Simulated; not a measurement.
```yaml
crystal:
  periodic: [false, false, false]
  atoms:
    - {symbol: Al, position_ang: [-1.672154, -0.960961, -2.692280]}
    - {symbol: N, position_ang: [-1.740047, -0.996470, -0.904419]}
    - {symbol: Al, position_ang: [-1.660451, -0.950739, 0.932515]}
    - {symbol: N, position_ang: [-1.654681, -0.945932, 2.766275]}
    - {symbol: Al, position_ang: [1.666938, -0.967341, -2.687347]}
    - {symbol: N, position_ang: [-0.000220, -0.001176, -3.033075]}
    - {symbol: N, position_ang: [1.731402, -1.008090, -0.900224]}
    - {symbol: Al, position_ang: [-0.002490, -0.001588, -0.969988]}
    - {symbol: Al, position_ang: [1.647738, -0.955521, 0.935167]}
    - {symbol: N, position_ang: [-0.005124, -0.002040, 0.842597]}
    - {symbol: N, position_ang: [1.646343, -0.941373, 2.770081]}
    - {symbol: Al, position_ang: [-0.005364, -0.002033, 2.825813]}
    - {symbol: Al, position_ang: [0.005541, 1.925892, -2.688528]}
    - {symbol: N, position_ang: [0.007483, 2.003202, -0.901176]}
    - {symbol: Al, position_ang: [0.009798, 1.905970, 0.934845]}
    - {symbol: N, position_ang: [0.025297, 1.898191, 2.769743]}
basis:
  gaussian: {orbitals: def2-TZVP, initial_orbitals: start.molden}
hamiltonian: {xc: pbe}
correlation: {method: rpa}
scf: {omitted_lower_state_checks: [starts]}
```

The file start.molden holds the orbitals of an earlier run on this structure, at another level or in another basis.

```sh
$ dft run in.yaml --threads 2 --pin off --events-out ev --progress --plain --max-ram 22528MiB --backend cuda --devices 0, --max-vram 18GiB
```

It prints (some lines left out):

```
Functional definition: PBE
3351 factors; integrals over basis functions are off by at most 9.5e-4 eV
mean field evaluation 1: about -64663.8090 eV, gradient 2.1e1 eV
mean field evaluation 2: about -64664.3466 eV, gradient 1.0e0 eV
mean field evaluation 4: about -64664.3544 eV, gradient 1.8e-1 eV
mean field evaluation 8: about -64664.3546 eV, gradient 1.7e-6 eV
mean field -64664.35455615 eV, -2376.3711988647 hartree, gradient 4.0e-6 eV, S^2 0.000000; 0 other end points of the search recorded, 0 dependent functions left out; unrestricted orbitals would lower it
mean field evaluation 16: about -64524.2543 eV, gradient 4.9e0 eV
mean field evaluation 32: about -64530.6489 eV, gradient 1.3e-3 eV
48 core orbitals not correlated: weight in the atoms' cores, before any rotation towards them, 1.000 or more for the frozen orbitals, at most 0.000 for the correlated occupied ones
reference -64514.81600947 eV, -2370.8757586352 hartree; 32, 32 occupied and 464, 464 virtual orbitals, 3351 factors
Error: the energy between an occupied orbital and the lowest state that it is excited into in its spin channel is -0.0622 eV and must be positive: a state without a gap has no random-phase energy
```

**Question.** Can the result of this run be used?

**Answer.** No. The run stopped with an error. The reference has no gap: an occupied orbital lies above an empty one, and the correlation energy can't be formed.

Run time: the calculation behind this (16 atoms in its input) lasted 18 s of wall time on one NVIDIA H100 GPU, with 2 threads of AMD EPYC 7R13. The host and GPU were shared, so the time is rough. The program was a development build.
